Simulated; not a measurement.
Computed with an electronic-structure code on PBE0-D4/def2-TZVP structures; ΔE is electronic, products minus reactants. CCSD(T)/CBS is the MP2 limit (def2-TZVPP, def2-QZVPP) plus CCSD(T) − MP2 in def2-TZVPP, frozen cores. DFT in def2-TZVPP. Each species was taken in one conformer, which may not be the lowest.

`C=CCOC(F)(F)F` + CH₃NH₂ → `CNC(F)(F)F` + `C=CCO`  (substitution at a C–O bond)

| level | ΔE (kJ/mol) |
| --- | --- |
| ωB97M-V | -9.4 |
| B2PLYP | -11.2 |
| CCSD/def2-TZVPP | -9.5 |
| SCS-MP2/def2-QZVPP | -11.2 |

Problem. What does CCSD(T)/CBS give? (An estimate is asked.)

Solution. The calculation gave: -10.5 kJ/mol. The listed levels differ from it by 1.1, -0.7, 1.0, -0.7 kJ/mol.

Largest T1 diagnostic among the species: 0.012.

In def2-TZVPP, CCSD(T) changes the Hartree–Fock value by −3.1 kJ/mol (the triples alone add +0.2 kJ/mol) and MP2 changes it by −5.6 kJ/mol.

CCSD(T)/CBS has its own doubt, a few kJ/mol and more with outer-core shells, so smaller differences from it don't rank the levels.

Wall-clock times of runs on species here: PBE0-D4/def2-TZVP vibrational analysis (3 runs), 25 s to 2.9 min each. They ran on 2 to 4 threads of Arm Neoverse V1 or Intel Xeon Platinum 8259CL (where recorded). Some shared hosts; development build.
